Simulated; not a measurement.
Cf3+, configuration [Hg] 5f10 6p5 (not the ground configuration).

Method: non-relativistic Kohn-Sham, PBE, spin-polarised, spherical densities, point nucleus; open shells are filled with parallel spins first (spin-orbit coupling, left out, can overturn this in heavy ions); relativity is left out, which matters for an element this heavy; computed with a radial shooting solver on a logarithmic mesh with Libxc functionals.

Energy parts (eV):
total: -811445.87
kinetic: 811293.83
electron-nucleus: -1923143.16
Hartree: 313537.21
exchange-correlation: -13133.77

Orbitals (lengths in bohr, moments of r in powers of bohr; r(90%) holds 90 % of the orbital's charge):
orbital  occ.  eigenvalue (eV)  r(90%)
1s up       1        -114571.0  0.0274
1s down     1        -114570.9  0.0274
2s up       1        -20145.71  0.0985
2s down     1        -20145.64  0.0985
2p up       3        -19534.51  0.0874
2p down     3        -19534.45  0.0874
3s up       1        -5197.736   0.232
3s down     1        -5196.979   0.232
3p up       3        -4894.472   0.224
3p down     3        -4893.769   0.224
3d up       5        -4327.802   0.201
3d down     5        -4327.278   0.201
4s up       1        -1369.285   0.478
4s down     1        -1368.976   0.478
4p up       3        -1226.073   0.481
4p down     3        -1225.742   0.481
4d up       5        -958.1832   0.483
4d down     5        -957.7889   0.483
4f up       7        -584.4200   0.476
4f down     7        -583.8165   0.476
5s up       1        -317.5219   0.962
5s down     1        -315.0976   0.960
5p up       3        -259.8539    1.01
5p down     3        -257.3421    1.00
5d up       5        -157.8326    1.13
5d down     5        -155.1458    1.12
6s up       1         -63.9102    2.17
6s down     1         -61.5814    2.19
6p up       3         -47.7451    2.44
6p down     2         -45.7209    2.48
5f up       7         -38.9703    1.67
5f down     3         -36.1725    1.69

The highest occupied level is 5f down at -36.172 eV. Virial ratio -V/T = 2.00019. The spin density at the nucleus is -0.648 e/bohr^3 (1s -0.115, 2s -0.286, 3s -0.656, 4s 0.019, 5s -2.378, 6s 2.768). Summed over all electrons, <r^2> = 50.78 bohr^2, which gives a Langevin (diamagnetic) susceptibility term of -40.2 x 10^-6 cm^3/mol.

The calculation behind this took 0.52 s of wall time on one thread (processor not recorded).
